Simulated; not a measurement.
CH6AsBOSi can be A, `BC1O[AsH][SiH2]1`, or B, `O=CB([SiH3])[AsH2]`.

Gas-phase electronic energies from the program, PBE0-D4/def2-TZVP geometries. CCSD(T)/CBS adds triple-zeta CCSD(T) − MP2 to the extrapolated MP2 energy (def2 sets, frozen cores). Functionals use def2-TZVPP. B3LYP here is the variant with VWN-RPA as its local correlation; programs differ in this. For As outer-core shells are correlated without core-valence functions, which leaves a few kJ/mol of doubt a bond. Scalar relativity is left out up to krypton. Each species was taken in one conformer, which may not be the lowest.

Problem. Which is lower in electronic energy at CCSD(T)/CBS, and by how much? (An estimate is asked.)

Solution. The calculation gave: A, by 13.8 kJ/mol.

Problem. Give E(B) − E(A) in kJ/mol with B2PLYP, MP2/def2-TZVPP, B3LYP-D4, CCSD/def2-TZVPP, PBE-D4, PBE0-D4, B3LYP. (Best estimate.)

Solution. The calculation gave: B2PLYP 6.8, MP2/def2-TZVPP 20.9, B3LYP-D4 6.3, CCSD/def2-TZVPP 3.9, PBE-D4 15.4, PBE0-D4 19.9, B3LYP 0.8. None reverses the order clearly.

Largest T1 diagnostic: 0.017.

From PBE to PBE0 (25 % exact exchange), in def2-TZVPP and without D4, E(B) − E(A) moves by +5.4 kJ/mol. The D4 term adds +5.5 kJ/mol with B3LYP and +2.4 kJ/mol with PBE0; it sums over pairs of atoms, weighted by their polarisabilities, and B3LYP, whose exchange is more repulsive, gets the larger term.

Wall times of runs on species here (11 atoms): PBE-D4/def2-TZVPP single point (2 runs), 1.9 to 3.2 s each; B3LYP-D4/def2-TZVPP single point (2 runs), 4 to 6.5 s each; PBE0-D4/def2-TZVP relaxation (2 runs), 29 s to 1.8 min each; CCSD(T)/def2-TZVPP single point (2 runs), 2.1 to 5.3 min each. They ran on 4 threads of Arm Neoverse V2 or Intel Xeon Platinum 8581C. The hosts were shared with other jobs. The program was a development build.
